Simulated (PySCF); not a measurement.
**Telling isomers of C3H9FO2Si2 apart by NMR**

- coordinates at the GFN2-xTB level
- PBE0/pcSseg-1 with gauge-including orbitals
- program: PySCF 2.14.0 with density-fitted response routines
- single conformer, fast rotation and ring inversion assumed for equivalent nuclei, no solvent model, non-relativistic

δ = σ(ref) − σ, references computed at the same level: $^{1}$H (31.72 ppm), $^{13}$C (186.93 ppm) vs TMS. Splittings of carbon signals by F and P are missing where no couplings were computed. Where no couplings were computed, multiplicities follow the n + 1 count of equivalent neighbours, and m marks all less simple cases (inequivalent or close neighbours, rings, F or P nearby). Shifts are as computed. Against solution values, carbons near 30 ppm lie about +3 ppm off and those near 130 ppm about +5 ppm. Of 1211 compounds with measured shifts, 218 miss one by over three times the rms of a fit or turn the order of signals round; such compounds aren't used in these exercises.

(1) Tabulate the signals of `F/C=C\O[SiH2]CO[SiH3]`, `COC(=O)[Si@H](F)[SiH2]C`, `F/C=C\O[SiH2]OC[SiH3]` and their relative energies.

(2) What is the quickest way to tell F/C=C\O[SiH2]CO[SiH3] from COC(=O)[Si@H](F)[SiH2]C?

(3) What is the quickest way to tell COC(=O)[Si@H](F)[SiH2]C from F/C=C\O[SiH2]OC[SiH3]?

(4) What is the quickest way to tell F/C=C\O[SiH2]CO[SiH3] from F/C=C\O[SiH2]OC[SiH3]?

Answers

(1) 
| SMILES | carbon types | δC | δH | E rel. (kcal/mol) |
| --- | --- | --- | --- | --- |
| F/C=C\O[SiH2]CO[SiH3] | 2×CH 1×CH2 | 144.4, 134.3, 56.9 | 6.63 (m, 1H), 5.84 (m, 1H), 5.44 (t, 2H), 4.88 (s, 3H), 4.08 (t, 2H) | 45.2 |
| COC(=O)[Si@H](F)[SiH2]C | 1×C 2×CH3 | 190.4, 50.4, -11.6 | 5.50 (m, 1H), 4.11 (s, 3H), 4.04 (m, 1H), 4.03 (m, 1H), 0.26 (m, 3H) | 0.0 |
| F/C=C\O[SiH2]OC[SiH3] | 2×CH 1×CH2 | 142.6, 132.9, 49.1 | 6.54 (m, 1H), 5.88 (m, 1H), 5.05 (s, 2H), 3.98 (m, 3H), 3.86 (m, 2H) | 40.0 |

Energies are electronic energies at PBE0/pcSseg-1 on these geometries, without zero-point or thermal terms, each for the one conformer computed, which needn't be the lowest.

(2) Both give the same number of carbon signals, but DEPT or the intensities differ. The first has a β carbon of an enol-ether or enamine type C=C (CH) at 144.4 ppm, the second a carbonyl carbon (C) at 190.4 ppm. In the proton spectra the most deshielded non-exchanging signals are 6.63 (m, 1H) and 5.50 (m, 1H).

(3) Both give the same number of carbon signals, but DEPT or the intensities differ. The first has a carbonyl carbon (C) at 190.4 ppm, the second a β carbon of an enol-ether or enamine type C=C (CH) at 142.6 ppm. In the proton spectra the most deshielded non-exchanging signals are 5.50 (m, 1H) and 6.54 (m, 1H).

(4) Both give the same number of carbon signals, with the same numbers of each carbon type, so the positions decide. The first has an sp3 CH2 bonded to O and Si at 56.9 ppm, the second an sp3 CH2 bonded to O and Si at 49.1 ppm. Their most deshielded carbons lie at 144.4 and 142.6 ppm.

Time and hardware: 3 timed runs behind this (PBE0/pcSseg-1 NMR shielding; inputs of 17 atoms) took 25 to 72 s of wall time each, on one thread of AMD EPYC 9R45 or Arm Neoverse N1. The hosts were shared with other jobs.
